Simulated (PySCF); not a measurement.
C₄H₉NO, singlet, geometry from GFN2-xTB. Base run: CAMB3LYP/STO-3G (PySCF).

Input for PySCF:
```python
from pyscf import gto, scf, dft

mol = gto.M(
    atom='''
C    -1.67732196   -0.50074772   -0.65125544
N    -0.57422778   -0.00792134    0.14175086
C    -0.86869143    0.33280828    1.51208061
C     0.67424499   -0.00386145   -0.38905005
C     1.78455202    0.44966916    0.53412904
O     0.88585823   -0.33651426   -1.53961564
H    -2.44944444    0.26546260   -0.74932265
H    -1.29193779   -0.75297076   -1.63723256
H    -2.11223673   -1.39244003   -0.19336541
H    -0.34513720    1.23939610    1.81400081
H    -0.59346284   -0.47578459    2.19769932
H    -1.93881019    0.51078421    1.60496050
H     2.72960926    0.32720761    0.01256754
H     1.66052237    1.49927813    0.79283406
H     1.79692460   -0.14057928    1.44710246
''',
    basis='sto-3g',
    verbose=3,
)

mf = dft.RKS(mol)
mf.xc = 'camb3lyp'
mf.kernel()
mf.analyze()
```

Each row names what was changed in the base input (with any setting that the change needs).

```tsv
change	ΔE vs base (mEh)	fitting functions	dipole (D)
base	0.000	-	2.69
auxbasis = even-tempered beta=1.6	-7.039	486	2.70
auxbasis = def2-universal-jfit	-1.741	393	2.69
auxbasis = cc-pvdz-jkfit	-0.242	627	2.69
auxbasis = cc-pvqz-jkfit	-0.181	1095	2.69
auxbasis = def2-universal-jkfit	-1.757	616	2.69
auxbasis = autoaux	-7.491	459	2.70
auxbasis = even-tempered beta=3.0	-15.240	225	2.70
exchange = seminumerical (SGX) (with mf = sgx.sgx_fit(mf, auxbasis='def2-universal-jfit'); with mf.with_df.dfj = True)	-2.987	393	2.69
only_dfj = on; auxbasis = def2-universal-jfit	-2.986	393	2.69
```

A fitting set is made for a task (jfit for Coulomb, jkfit for Coulomb and exchange, ri for correlation) and for a family of orbital bases.
